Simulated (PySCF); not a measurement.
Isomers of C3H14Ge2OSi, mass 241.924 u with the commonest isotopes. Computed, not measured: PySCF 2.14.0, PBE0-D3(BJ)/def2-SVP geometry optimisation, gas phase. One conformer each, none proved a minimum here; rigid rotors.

Question: Order these by rotational constant C, smallest first.
A. `[CH3:1][CH:2]([CH3:3])[O:4][SiH2:5][GeH2:6][GeH3:7]` with C1–C2–O4–Si5 78°, C2–O4–Si5–Ge6 178°, O4–Si5–Ge6–Ge7 24°
B. `[CH3:1][GeH:2]([CH3:3])[O:4][GeH2:5][CH2:6][SiH3:7]` with C1–Ge2–O4–Ge5 85°, Ge2–O4–Ge5–C6 89°, O4–Ge5–C6–Si7 28°
C. `[CH3:1][Si:2]([CH3:3])([CH3:4])[O:5][GeH2:6][GeH3:7]` with Si2–O5–Ge6–Ge7 47°
D. `[CH3:1][CH:2]([CH3:3])[O:4][GeH2:5][GeH2:6][SiH3:7]` with C1–C2–O4–Ge5 82°, C2–O4–Ge5–Ge6 174°, O4–Ge5–Ge6–Si7 2°

Answer: A (411.9 MHz), D (453.3 MHz), C (465.7 MHz), B (496.9 MHz).

Question: Order these by radius of gyration √(Σ m r²/M), smallest first.
A. `[CH3:1][CH:2]([CH3:3])[O:4][SiH2:5][GeH2:6][GeH3:7]` with C1–C2–O4–Si5 78°, C2–O4–Si5–Ge6 178°, O4–Si5–Ge6–Ge7 24°
B. `[CH3:1][GeH:2]([CH3:3])[O:4][GeH2:5][CH2:6][SiH3:7]` with C1–Ge2–O4–Ge5 85°, Ge2–O4–Ge5–C6 89°, O4–Ge5–C6–Si7 28°
C. `[CH3:1][CH:2]([CH3:3])[O:4][GeH2:5][GeH2:6][SiH3:7]` with C1–C2–O4–Ge5 82°, C2–O4–Ge5–Ge6 174°, O4–Ge5–Ge6–Si7 2°

Answer: B (2.129 Å), C (2.188 Å), A (2.307 Å).

Question: Order these by rotational constant A, smallest first.
A. `[CH3:1][GeH:2]([CH3:3])[O:4][GeH2:5][CH2:6][SiH3:7]` with C1–Ge2–O4–Ge5 85°, Ge2–O4–Ge5–C6 89°, O4–Ge5–C6–Si7 28°
B. `[CH3:1][CH:2]([CH3:3])[O:4][Ge@H:5]([SiH3:6])[GeH3:7]` with C1–C2–O4–Ge5 66°, C2–O4–Ge5–Si6 159°
C. `[CH3:1][CH:2]([CH3:3])[O:4][SiH2:5][GeH2:6][GeH3:7]` with C1–C2–O4–Si5 78°, C2–O4–Si5–Ge6 178°, O4–Si5–Ge6–Ge7 24°
D. `[CH3:1][CH:2]([CH3:3])[O:4][GeH2:5][GeH2:6][SiH3:7]` with C1–C2–O4–Ge5 82°, C2–O4–Ge5–Ge6 174°, O4–Ge5–Ge6–Si7 2°

Answer: B (966.9 MHz), C (1236 MHz), D (1396 MHz), A (1492 MHz).

| SMILES | point group | Ia (u·Å²) | Ib (u·Å²) | Ic (u·Å²) | κ | μa (D) | μb (D) | μc (D) |
| --- | --- | --- | --- | --- | --- | --- | --- | --- |
| [CH3][GeH]([CH3])[O][GeH2][CH2][SiH3] | C1 | 338.68 | 836.54 | 1017.11 | -0.78 | 0.55 | 0.52 | 1.98 |
| CC(C)O[SiH2][GeH2][GeH3] | C1 | 408.90 | 938.18 | 1226.99 | -0.69 | 1.44 | 0.21 | 0.06 |
| CC(C)[O][GeH2][GeH2][SiH3] | C1 | 362.12 | 840.18 | 1114.92 | -0.69 | 0.71 | 0.83 | 0.14 |
| CC(C)[O][Ge@H]([SiH3])[GeH3] | C1 | 522.70 | 660.73 | 1024.53 | 0.15 | 0.04 | 0.82 | 0.29 |
| C[Si](C)(C)[O][GeH2][GeH3] | C1 | 342.69 | 915.30 | 1085.30 | -0.83 | 0.17 | 0.48 | 0.54 |

Time and hardware: 5 timed runs behind this (PBE0-D3(BJ)/def2-SVP geometry optimisation; inputs of 21 atoms) took 4.2 to 13 min of wall time each (median 8 min), on one thread of Arm Neoverse V1 or Arm Neoverse V2. The hosts were shared with other jobs.
